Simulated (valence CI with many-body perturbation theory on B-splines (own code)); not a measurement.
## Bh¹⁰¹⁺: magnetic and hyperfine properties of the levels

Calculated by valence CI with perturbative core correlation (CI+MBPT): four valence electrons over a frozen Dirac-Fock core [He], radial functions for each j: 11 s, 11 p, 10 d, 8 f, 5 g, 2 h, with the one-electron correlation potential Σ1, the two-electron term Σ2, the three-electron term Σ3, Breit, model QED; selected CI, second order for the rest, scaled by the run's own slope (own B-spline code, finite nucleus).

No measured spectrum was set against this ion. As an estimate, large intervals hold to a few tenths of a per cent, small ones and those within an open d or f shell to about a per cent. Among the levels kept, up to 1400 cm⁻¹ of a level comes from second order outside the variational space, and about a tenth of that is noise between levels of different J, which matters for small intervals.

A/g_I is the dipole constant over the nuclear g factor μ/I (μ in nuclear magnetons, uniformly magnetised nucleus), B/Q the quadrupole constant per barn. Both hold the static response of the core; the bare values leave it out. Large factors of s and p1/2 electrons are usually good to 5 to 10 %; those of open d and f shells near neutrality can be off by tens of per cent, and small factors of p3/2, d and f electrons come from cancelling terms and can be off by a factor of two or in sign, in half-filled shells by more. B is blank for J = 1/2, where it vanishes, and for nearly pure S terms. Energies count from the lowest level. Levels with J = 0 are left out.

Levels are named by their leading jj configuration (3d3/2^4 stands for four electrons in 3d with j = 3/2), which in mixed levels can hold well under half, so a name can repeat and another be missing. Letters in brackets count levels of one name in rising energy.

| Level | E (× 10³ cm⁻¹) | g | A/g_I (MHz) | A/g_I bare | B/Q (MHz/b) | B/Q bare |
| --- | --- | --- | --- | --- | --- | --- |
| (2s^2 2p1/2 2p3/2) J=1 | 70193 | 1.433 | -1.45e+07 | -1.44e+07 | 3130000 | 3130000 |
| (2s^2 2p1/2 2p3/2) J=2 | 70283 | 1.078 | 2.03e+07 | 2.03e+07 | 6130000 | 6140000 |
| (2s 2p1/2^2 2p3/2) J=2 | 74626 | 1.419 | 4.83e+07 | 4.79e+07 | 6160000 | 6170000 |
| (2s 2p1/2^2 2p3/2) J=1 | 75863 | 1.093 | -4.26e+07 | -4.21e+07 | 3280000 | 3290000 |
| (2s^2 2p3/2^2) J=2 | 141290 | 1.253 | 2900000 | 2960000 | 127000 | 127000 |
| (2s 2p1/2 2p3/2^2) J=2 [a] | 144630 | 1.508 | 3.11e+07 | 3.08e+07 | 398000 | 398000 |
| (2s 2p1/2 2p3/2^2) J=3 | 144950 | 1.240 | 4.49e+07 | 4.47e+07 | -13100 | -13200 |
| (2s 2p1/2 2p3/2^2) J=2 [b] | 146360 | 0.994 | -4420000 | -4140000 | -282000 | -282000 |
| (2s 2p1/2 2p3/2^2) J=1 [a] | 146380 | 1.273 | -5.43e+07 | -5.37e+07 | -1530000 | -1530000 |
| (2s 2p1/2 2p3/2^2) J=1 [b] | 146430 | 1.215 | 1.23e+08 | 1.22e+08 | 1190000 | 1200000 |
| (2p1/2^2 2p3/2^2) J=2 | 151060 | 1.257 | 2730000 | 2870000 | 124000 | 124000 |
| (2s^2 2p1/2 3s) J=1 | 214960 | 1.247 | 6.33e+07 | 6.30e+07 | -28000 | -28000 |
| (2s^2 2p1/2 3p1/2) J=1 | 216130 | 0.578 | 4.76e+07 | 4.76e+07 | -6290 | -6290 |
| (2s 2p3/2^3) J=2 | 216650 | 1.404 | 4.87e+07 | 4.84e+07 | -6340000 | -6340000 |
| (2s 2p3/2^3) J=1 | 217880 | 1.103 | -4.31e+07 | -4.25e+07 | -2970000 | -2980000 |
| (2s 2p1/2^2 3s) J=1 | 219150 | 1.926 | 1.19e+08 | 1.18e+08 | 4970 | 4980 |
| (2s 2p1/2^2 3p1/2) J=1 | 220490 | 1.257 | 1.04e+08 | 1.03e+08 | -8990 | -9000 |
| (2p1/2 2p3/2^3) J=1 | 221820 | 1.433 | -1.48e+07 | -1.46e+07 | -3130000 | -3130000 |
| (2p1/2 2p3/2^3) J=2 | 221900 | 1.075 | 2.03e+07 | 2.03e+07 | -6380000 | -6390000 |
| (2s^2 2p1/2 3p3/2) J=2 | 237240 | 1.110 | 1.89e+07 | 1.89e+07 | 2060000 | 2060000 |
| (2s^2 2p1/2 3p3/2) J=1 | 237260 | 1.488 | -1.70e+07 | -1.70e+07 | 1040000 | 1040000 |
| (2s^2 2p1/2 3d3/2) J=2 | 238070 | 0.708 | 1.86e+07 | 1.86e+07 | 402000 | 403000 |
| (2s^2 2p1/2 3d3/2) J=1 | 238290 | 0.821 | -1.76e+07 | -1.75e+07 | 200000 | 200000 |
| (2s 2p1/2^2 3p3/2) J=2 | 241450 | 1.447 | 4.64e+07 | 4.60e+07 | 2040000 | 2040000 |
| (2s 2p1/2^2 3p3/2) J=1 | 241570 | 1.148 | -4.52e+07 | -4.47e+07 | 1050000 | 1050000 |
| (2s 2p1/2^2 3d3/2) J=1 | 242310 | 0.480 | -4.58e+07 | -4.53e+07 | 193000 | 194000 |
| (2s 2p1/2^2 3d3/2) J=2 | 242320 | 1.052 | 4.67e+07 | 4.63e+07 | 381000 | 382000 |
| (2s^2 2p1/2 3d5/2) J=3 | 242630 | 1.064 | 1.23e+07 | 1.23e+07 | 367000 | 368000 |
| (2s^2 2p1/2 3d5/2) J=2 | 242640 | 1.275 | -1.13e+07 | -1.12e+07 | 325000 | 326000 |
| (2s 2p1/2^2 3d5/2) J=3 | 246750 | 1.290 | 3.11e+07 | 3.08e+07 | 361000 | 362000 |
| (2s 2p1/2^2 3d5/2) J=2 | 246940 | 1.043 | -3.07e+07 | -3.04e+07 | 290000 | 291000 |
| (2s^2 2p3/2 3s) J=2 | 286390 | 1.428 | 1.58e+07 | 1.57e+07 | 6340000 | 6350000 |

Timing: the calculation behind this took 98 s of wall time on one thread of Arm Neoverse V1. The host was shared with other jobs, which can slow a run.
